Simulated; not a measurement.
Neutral copernicium, 112 electrons, occupied as [Rn] 5f14 6d10 7s2 (a chosen configuration; the ground configuration is not known).

Method: scalar-relativistic Kohn-Sham, PBEsol, spin-polarised, spherical densities, finite nucleus; Fermi nuclear charge, rms radius 6.07 fm (estimated from 0.836 A^(1/3) + 0.57 fm); computed with a radial shooting solver on a logarithmic mesh with Libxc functionals.

Energy parts (hartree):
part                        energy
total                  -46898.6863
kinetic                 62046.3832
electron-nucleus      -124991.8034
Hartree                 16719.2077
exchange-correlation     -672.4738

Orbitals (lengths in bohr, moments of r in powers of bohr; <r^-3> diverges for s and p1/2; r(max) is where P^2 peaks; r(90%) holds 90 % of the orbital's charge):
| orbital | occ. | eigenvalue (hartree) | <r^4> | <r^-3> | r(90%) | r(max) |
|---|---|---|---|---|---|---|
| 1s | 2 | -7059.067 | 6.229e-08 | - | 0.0187 | 0.005273 |
| 2s | 2 | -1436.786 | 7.579e-06 | - | 0.0653 | 0.03431 |
| 2p | 6 | -1079.848 | 9.216e-06 | 116100 | 0.0685 | 0.03185 |
| 3s | 2 | -384.8008 | 0.0002702 | - | 0.159 | 0.09937 |
| 3p | 6 | -289.5810 | 0.0004017 | 30550 | 0.176 | 0.1080 |
| 3d | 10 | -231.6777 | 0.0003246 | 2681 | 0.167 | 0.08951 |
| 4s | 2 | -109.6430 | 0.005044 | - | 0.328 | 0.2203 |
| 4p | 6 | -78.83412 | 0.008216 | 8866 | 0.371 | 0.2468 |
| 4d | 10 | -56.81106 | 0.01001 | 733.7 | 0.392 | 0.2496 |
| 4f | 14 | -36.35619 | 0.009100 | 172.2 | 0.384 | 0.2102 |
| 5s | 2 | -28.25273 | 0.07294 | - | 0.637 | 0.4390 |
| 5p | 6 | -17.99511 | 0.1339 | 2534 | 0.742 | 0.5033 |
| 5d | 10 | -9.98457 | 0.2304 | 184.9 | 0.852 | 0.5538 |
| 5f | 14 | -2.66517 | 0.5750 | 31.41 | 1.07 | 0.6128 |
| 6s | 2 | -4.98859 | 1.284 | - | 1.30 | 0.8713 |
| 6p | 6 | -2.24940 | 3.390 | 501.3 | 1.66 | 1.060 |
| 6d | 10 | -0.29858 | 24.18 | 19.45 | 2.69 | 1.392 |
| 7s | 2 | -0.34244 | 74.82 | - | 3.61 | 2.070 |

The highest occupied level is 6d at -8.125 eV. The electron density at the nucleus is 4.048e+07 e/bohr^3 (large components only). Summed over all electrons, <r^2> = 77.96 bohr^2, which gives a Langevin (diamagnetic) susceptibility term of -61.7 x 10^-6 cm^3/mol.

The calculation behind this took 0.36 s on one thread of Arm Neoverse V2. The host was shared with other jobs.
